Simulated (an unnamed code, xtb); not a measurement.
Two structures of C3H8FSi+

Structure I: a singlet given by its coordinates. Structure II: `CC[Si+](C)F`, a singlet. Both are isolated ions in the gas phase, relaxed with r2SCAN-D4/def2-SVP; the shapes shown needn't be the lowest conformers.

I (Å):

```yaml
atoms:
  - { symbol: C, position_ang: [-1.1295, 0.7897, 0.5006] }
  - { symbol: C, position_ang: [-1.0042, 0.6195, -0.8471] }
  - { symbol: C, position_ang: [-0.5168, 3.2886, -2.1957] }
  - { symbol: F, position_ang: [1.3884, 2.1705, -0.3005] }
  - { symbol: Si, position_ang: [-0.1308, 2.6324, -0.5259] }
  - { symbol: H, position_ang: [-2.0747, 1.1142, 0.9536] }
  - { symbol: H, position_ang: [-0.2948, 0.5738, 1.1822] }
  - { symbol: H, position_ang: [-0.0875, 0.1894, -1.2760] }
  - { symbol: H, position_ang: [-1.8633, 0.7467, -1.5173] }
  - { symbol: H, position_ang: [-0.6530, 3.3535, 0.6505] }
  - { symbol: H, position_ang: [-0.1518, 2.6383, -3.0040] }
  - { symbol: H, position_ang: [-0.0007, 4.2629, -2.2729] }
  - { symbol: H, position_ang: [-1.5965, 3.4695, -2.3174] }
```

Close contacts (Å): C1–C2 1.36, C1–Si5 2.33, C2–Si5 2.22, C3–Si5 1.84, F4–Si5 1.60, C1–H6 1.10, C1–H7 1.10, C2–H8 1.10, C2–H9 1.10, C3–H11 1.10, C3–H12 1.11, C3–H13 1.10, Si5–H10 1.48.

II (Å):

```xyz
13

C    -0.1914    1.1183    2.1642
C     0.5478    2.3181   -0.8099
C     1.2466    1.3485    2.6497
F    -2.0370    1.3266   -0.0390
Si   -0.5494    1.6022    0.4437
H    -0.5037    0.0555    2.2432
H    -0.9413    1.6518    2.7859
H    -0.0233    2.8271   -1.6023
H     1.1232    1.4962   -1.2803
H     1.2799    3.0054   -0.3544
H     1.9803    0.7818    2.0581
H     1.5254    2.4122    2.6294
H     1.3328    1.0081    3.6911
```

Task: Which of the two would you expect CCSD(T)/def2-SVP + ΔMP2/def2-TZVPP electronic energies to favour?

Result: Structure II; the calculation gives E(II) − E(I) = −0.512 eV.

How the difference moves with the method:

```tsv
level	geometry	E(II) − E(I) (eV)	departure from the last row (eV)	job, with rough time for the two
r2SCAN-D4/def2-SVP	r2SCAN-D4/def2-SVP	−0.624	−0.111	optimisation, 2 min
HF/def2-SVP	r2SCAN-D4/def2-SVP	−0.576	−0.064	part of the CCSD(T) run
MP2/def2-SVP	r2SCAN-D4/def2-SVP	−0.662	−0.149	part of the CCSD(T) run
CCSD(T)/def2-SVP	r2SCAN-D4/def2-SVP	−0.580	−0.067	single point
CCSD(T)/def2-SVP + ΔMP2/def2-TZVPP	r2SCAN-D4/def2-SVP	−0.512		single point, 42 s
```

None of the levels shown reverses the order. The largest departure from CCSD(T)/def2-SVP + ΔMP2/def2-TZVPP is that of MP2/def2-SVP, 0.149 eV. Levels run at GFN2-xTB geometries aren't shown. The last row adds to CCSD(T) the change of the MP2 difference between the two basis sets, here +0.067 eV.

With harmonic frequencies from r2SCAN-D4/def2-SVP (ideal gas, rigid rotor, one conformer each, 298.15 K, 1 atm): on the last row, ΔE + ΔZPE = −0.464 eV. A mode under 50 cm⁻¹ makes harmonic enthalpies and free energies unreliable, so none is given.

The correlated steps freeze 9 core orbitals. Programs: unnamed code; the last row on 2 threads of Arm Neoverse V1 on a shared host.

Timing: 14 timed runs behind this (inputs of 13 atoms), on 2 threads of Arm Neoverse V1. The machines were shared with other jobs. The unnamed code was a development build.
